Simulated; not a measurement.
System: TaO2, net charge 0, doublet state. The spin state was set by rule; other spins were not relaxed. 
Coordinates optimised at B3LYP-D3(BJ)/def2-TZVP:
```
Ta
O 1 1.7314
O 1 1.7314 2 105.76
```
Charge 0, spin multiplicity 2.

Quantity: vertical electron affinity (to the singlet state of charge -1; a negative value means that the extra electron is unbound and the number depends on the basis; each state is the SCF solution reached for its spin; for the singlet the Hartree-Fock reference is unstable and T1 is 0.033), in eV. Cores are frozen in the correlated levels unless marked. UHF or UKS for open shells. No spin-orbit coupling. The frozen core is the preceding noble-gas configuration, with the filled d and f shells of earlier blocks. In def2 rows, elements after Kr have scalar-relativistic effective core potentials. Anions need diffuse functions: def2-D sets add few. 

| level | program | vertical electron affinity (eV) |
|---|---|---|
| SVWN5/def2-TZVPD | unnamed code | ___ |
| PBE/def2-TZVPD | unnamed code | 1.95 |
| B3LYP/def2-TZVPD | unnamed code | ___ |
| BHLYP/def2-TZVPD | unnamed code | 2.08 |
| CAM-B3LYP/def2-TZVPD | unnamed code | 2.19 |
| wB97M-V/def2-TZVPD | unnamed code | 2.22 |
| wB97X-V/def2-TZVPD | unnamed code | 2.13 |
| wB97X/def2-TZVPD | unnamed code | 2.39 |
| B2PLYP/def2-TZVPD | unnamed code | 1.97 |
| SCS-MP2/def2-SVPD | unnamed code | ___ |
| SCS-MP2/def2-TZVPPD | unnamed code | 2.07 |
| CCSD/def2-SVPD | unnamed code | ___ |
| CCSD/def2-TZVPPD | unnamed code | 2.20 |

Fill in the missing entries.


- SVWN5/def2-TZVPD, vertical electron affinity (eV): 2.23
- B3LYP/def2-TZVPD, vertical electron affinity (eV): 2.15
- SCS-MP2/def2-SVPD, vertical electron affinity (eV): 1.93
- CCSD/def2-SVPD, vertical electron affinity (eV): 2.11
